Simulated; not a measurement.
A geometry optimisation was started from the structure below. Nb(O)Cl3, multiplicity 3.

```xyz
5

Nb     0.1335    -0.0414    -0.0864
O      1.5497    -0.6893    -0.7474
Cl     0.5233     0.9057     1.8272
Cl    -0.8597     1.4496    -1.3401
Cl    -1.3469    -1.6246     0.3466
```
Charge 0, spin multiplicity 3.

**Question.** Does this structure survive relaxation with PBE0/def2-TZVP with def2 ECPs, unrestricted, and what comes out?

**Answer.** After 7 energy evaluations the energy has fallen by 26.9 kcal/mol and the intended bonds are there, in a shape that is four-coordinate with largest angles of 122° and 114°. The end point (Cs): minimum.

Final distances Nb1–O2 1.923 Å, Nb1–Cl3 2.276 Å, Nb1–Cl4 2.271 Å, Nb1–Cl5 2.276 Å; angles at Nb1 104, 104, 107, 107, 114, 122°.

At this level the state lies 86.7 kcal/mol above the end found at multiplicity 1. At the end point <S²> = 2.01. Spin–orbit coupling is left out, which matters for heavy atoms. Bonds are judged by distance (1.2 times the sum of covalent radii, 1.32 for bridging hydrogen, 1.5 where pieces are held stiffly; atoms across a flat four-ring of two O, N, S or halogen bridges, and doubly bridged s-block atoms, are not joined).
